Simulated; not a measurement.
All-electron atom: Er II in [Kr] 4d10 4f12 5s2 5p4 6s1 5f2 (not the ground configuration). Method: Dirac Kohn-Sham, PBE, spin-unpolarised, spherical densities, finite nucleus; open shells fill j = l - 1/2 first; Fermi nuclear charge, rms radius 5.2516 fm; computed with a radial shooting solver on a logarithmic mesh with Libxc functionals.

Spin-orbit splittings of the eigenvalues, e(l+1/2) - e(l-1/2), with zeta = 2 splitting/(2l+1) and mean radii in bohr:

2p: occ. 6; splitting (eV) 916.9; zeta (eV) 611.3; <r> j=l-1/2 0.07147; <r> j=l+1/2 0.07874
3p: occ. 6; splitting (eV) 192.6; zeta (eV) 128.4; <r> j=l-1/2 0.2146; <r> j=l+1/2 0.2283
3d: occ. 10; splitting (eV) 42.10; zeta (eV) 16.84; <r> j=l-1/2 0.2012; <r> j=l+1/2 0.2055
4p: occ. 6; splitting (eV) 43.23; zeta (eV) 28.82; <r> j=l-1/2 0.5176; <r> j=l+1/2 0.5491
4d: occ. 10; splitting (eV) 7.843; zeta (eV) 3.137; <r> j=l-1/2 0.5782; <r> j=l+1/2 0.5894
4f: occ. 12; splitting (eV) 1.110; zeta (eV) 0.3173; <r> j=l-1/2 0.7793; <r> j=l+1/2 0.7929
5p: occ. 4; splitting (eV) 5.912; zeta (eV) 3.941; <r> j=l-1/2 1.364; <r> j=l+1/2 1.456
5f: occ. 2; splitting (eV) 0.009599; zeta (eV) 0.002742; <r> j=l-1/2 6.122; <r> j=l+1/2 6.144

Run time: the calculation behind this took 0.18 s of wall time on one thread of Arm Neoverse V2. The host was shared with other jobs.
